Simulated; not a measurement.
All-electron atom: Te+ in [Kr] 4d10 5s2 5p3.

All-electron calculation, Dirac Kohn-Sham, exchange-only LDA, spin-unpolarised, spherical densities, finite nucleus; open shells fill j = l - 1/2 first; Fermi nuclear charge, rms radius 4.7423 fm. Program: a radial shooting solver on a logarithmic mesh with Libxc functionals.

Energy parts (eV):
part                   energy
total             -184647.973
kinetic            195319.129
electron-nucleus  -448496.663
Hartree             73021.762
exchange            -4492.202

Orbitals (lengths in bohr, moments of r in powers of bohr; <r^-3> diverges for s and p1/2; r(90%) holds 90 % of the orbital's charge):
orbital,occ.,eigenvalue (eV),<1/r>,<r^2>,r(90%),<r^-3>,small-component weight
1s1/2,2,-31574.61,55.52,0.001050,0.0500,-,3.66e-02
2s1/2,2,-4847.074,12.93,0.01691,0.185,-,7.79e-03
2p1/2,2,-4544.297,12.92,0.01251,0.165,-,7.82e-03
2p3/2,4,-4270.215,11.95,0.01381,0.173,4901,7.44e-03
3s1/2,2,-969.6496,4.594,0.1189,0.474,-,2.29e-03
3p1/2,2,-844.9064,4.508,0.1136,0.470,-,2.23e-03
3p3/2,4,-793.8514,4.270,0.1219,0.487,931.9,2.13e-03
3d3/2,4,-572.8697,4.124,0.1031,0.464,148.4,2.01e-03
3d5/2,6,-562.1824,4.063,0.1056,0.469,137.7,1.98e-03
4s1/2,2,-170.9243,1.839,0.6620,1.11,-,6.47e-04
4p1/2,2,-128.0038,1.726,0.7340,1.18,-,5.85e-04
4p3/2,4,-118.2085,1.648,0.7885,1.22,178.8,5.51e-04
4d3/2,4,-49.6784,1.381,1.099,1.48,20.95,4.06e-04
4d5/2,6,-48.2039,1.361,1.128,1.50,19.22,3.97e-04
5s1/2,2,-22.2226,0.6402,4.701,2.98,-,1.06e-04
5p1/2,2,-13.1859,0.5295,6.809,3.64,-,7.35e-05
5p3/2,1,-12.2597,0.5051,7.408,3.79,16.75,6.76e-05

The highest occupied level is 5p3/2 at -12.260 eV. The electron density at the nucleus is 2.27e+05 e/bohr^3. Summed over all electrons, <r^2> = 49.65 bohr^2, which gives a Langevin (diamagnetic) susceptibility term of -39.3 x 10^-6 cm^3/mol. The density falls to 0.001 e/bohr^3 at r = 4.26 bohr. For comparison, the ionisation energy in NIST's Atomic Spectra Database is 18.6 eV (measured). In exact Kohn-Sham theory the highest level is minus the ionisation energy, but local and semilocal functionals leave it too shallow, through self-interaction and a potential that decays too fast; potentials with the right tail come closer.

Beside tabulated values, note that spin-unpolarised runs miss the spin-polarisation part of the exchange energy of open shells.

Timing: the calculation behind this took 0.16 s of wall time on one thread of Arm Neoverse N1. The host was shared, so the time is rough.
